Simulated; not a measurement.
Sg XII, configuration [Rn] 5f9. All-electron calculation, scalar-relativistic Kohn-Sham, exchange-only LDA, spin-polarised, spherical densities, point nucleus; open shells are filled with parallel spins first (spin-orbit coupling, left out, can overturn this in heavy ions). Program: a radial shooting solver on a logarithmic mesh with Libxc functionals.

Unscreened Slater integrals over Kohn-Sham orbitals (cm^-1). They are taken over the spin-up orbitals.

integral,value
"F0(6p,6p)",166680
"F2(6p,6p)",92136
"F0(6p,5f)",192110
"F2(6p,5f)",81529
"G2(6p,5f)",39178
"G4(6p,5f)",31882
"F0(6p,6s)",178980
"G1(6p,6s)",109740
"F0(5f,5f)",255160
"F2(5f,5f)",131410
"F4(5f,5f)",88084
"F6(5f,5f)",65634
"F0(5f,6s)",216760
"G3(5f,6s)",57545
"F0(6s,6s)",196570

Derived for the open shells (J is the average intra-shell exchange parameter used in DFT+U). 5f: F4/F2 = 0.670, F6/F2 = 0.499, J = (286 F2 + 195 F4 + 250 F6)/6435 = 11060 cm^-1.

The calculation behind this needed 0.37 s (wall time) on one thread (processor not recorded).
